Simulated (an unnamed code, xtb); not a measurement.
One start relaxed at several levels (xtb for GFN2-xTB, else the unnamed code in def2-TZVP with def2 ECPs; correlated levels with the program's default frozen cores; the unnamed code runs restricted): [InBr2]+ (intended: SMILES [Br][In+][Br]), every atom displaced at random, sigma 0.10 A.

```xyz
3

In    -0.0050    -0.0137    -0.0581
Br    -2.3147    -0.7447    -0.2643
Br     2.3198     0.7584     0.3225
```
Charge +1, spin multiplicity 1.

MP2 started from a stationary point reached with B3LYP (VWN5)/def2-TZVP with def2 ECPs. Bonds are judged by distance (1.2 times the sum of covalent radii, 1.32 for bridging hydrogen, 1.5 where pieces are held stiffly; atoms across a flat four-ring of two O, N, S or halogen bridges, and doubly bridged s-block atoms, are not joined).

```tsv
level	first stationary point	lowering from it (kcal/mol)	final structure	point group	Br–In bonds (Å)	lowest mode (cm⁻¹)	rough cost (core-s, shared machine)
GFN2-xTB	minimum	0.0	same bonds	D∞h	2.512	51	-
PBE	minimum	0.0	same bonds	D∞h	2.368	64	80
B3LYP (VWN5)	minimum	0.0	same bonds	D∞h	2.371	64	200
MP2	minimum	0.0	same bonds	D∞h	2.330	70	300 (from a pre-relaxed start)
```
